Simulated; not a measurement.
Values are calculated unless marked as measured or tabulated.
Lv I, configuration [Rn] 5f13 6d10 7s1.5 7p5.5 (fractional occupations, a model configuration).

Code: a radial shooting solver on a logarithmic mesh with Libxc functionals. Model: Dirac Kohn-Sham, PBEsol, spin-unpolarised, spherical densities, point nucleus; open shells fill j = l - 1/2 first.

Energy parts (hartree):
total: -52498.5774
kinetic: 81558.5601
electron-nucleus: -151617.4530
Hartree: 18309.7176
exchange-correlation: -749.4020

Orbitals (lengths in bohr, moments of r in powers of bohr; r(max) is where P^2 peaks):
orbital  occ.  eigenvalue (hartree)    r(max)      <r^4>   <1/r>       <r>  small-component weight
1s1/2       2             -7847.082  0.004633  4.744e-08   215.7  0.009007                2.31e-01
2s1/2       2             -1625.923   0.03184  5.534e-06   58.50   0.03704                5.75e-02
2p1/2       2             -1574.455   0.02023  2.866e-06   57.87   0.02853                5.76e-02
2p3/2       4             -1080.450   0.03315  9.994e-06   29.99   0.04282                4.19e-02
3s1/2       2             -439.4981   0.09270  0.0002036   19.97   0.09919                2.01e-02
3p1/2       2             -417.2446   0.08426  0.0001648   19.70   0.09171                2.01e-02
3p3/2       4             -296.8517    0.1092  0.0004043   12.28    0.1172                1.54e-02
3d3/2       4             -267.1282   0.08223  0.0002410   12.18   0.09968                1.53e-02
3d5/2       6             -247.8071   0.08812  0.0002991   11.21    0.1064                1.44e-02
4s1/2       2             -128.4496    0.2060   0.003825   8.350    0.2133                7.92e-03
4p1/2       2             -118.0338    0.2009   0.003696   8.175    0.2092                7.80e-03
4p3/2       4             -83.29635    0.2461   0.007941   5.668    0.2553                5.99e-03
4d3/2       4             -68.72213    0.2321   0.007411   5.502    0.2463                5.75e-03
4d5/2       6             -63.41856    0.2433   0.008822   5.152    0.2580                5.40e-03
4f5/2       6             -44.34939    0.1977   0.006998   4.945    0.2369                5.04e-03
4f7/2       8             -42.76999    0.2024   0.007585   4.815    0.2423                4.90e-03
5s1/2       2             -35.17934    0.4088    0.05377   3.837    0.4193                3.07e-03
5p1/2       2             -30.55719    0.4126    0.05857   3.699    0.4259                2.94e-03
5p3/2       4             -20.30367    0.4960     0.1230   2.735    0.5139                2.20e-03
5d3/2       4             -14.04795    0.5093     0.1559   2.540    0.5382                1.96e-03
5d5/2       6             -12.64892    0.5316     0.1862   2.395    0.5629                1.82e-03
6s1/2       2              -7.41291    0.7942     0.8209   1.746    0.8320                9.95e-04
6p1/2       2              -5.66928    0.8294      1.051   1.626    0.8800                8.91e-04
5f5/2       6              -5.16303    0.5600     0.3327   2.062    0.6290                1.41e-03
5f7/2       7              -4.84340    0.5715     0.3644   2.009    0.6433                1.35e-03
6p3/2       4              -3.25317     1.014      2.513   1.219     1.091                5.98e-04
6d3/2       4              -1.26807     1.160      5.969  0.9928     1.318                4.08e-04
6d5/2       6              -1.04427     1.224      7.788  0.9261     1.402                3.61e-04
7s1/2     1.5              -0.89674     1.692      23.33  0.7002     1.888                2.05e-04
7p1/2       2              -0.46479     1.910      48.59  0.5872     2.221                1.45e-04
7p3/2     3.5              -0.18377     2.574      204.7  0.4044     3.116                6.86e-05

The highest occupied level is 7p3/2 at -5.001 eV. Summed over all electrons, <r^2> = 99.88 bohr^2, which gives a Langevin (diamagnetic) susceptibility term of -79.1 x 10^-6 cm^3/mol. The density falls to 0.001 e/bohr^3 at r = 4.92 bohr.

Cost: the run behind this needed 0.32 s of wall time on one thread (processor not recorded).
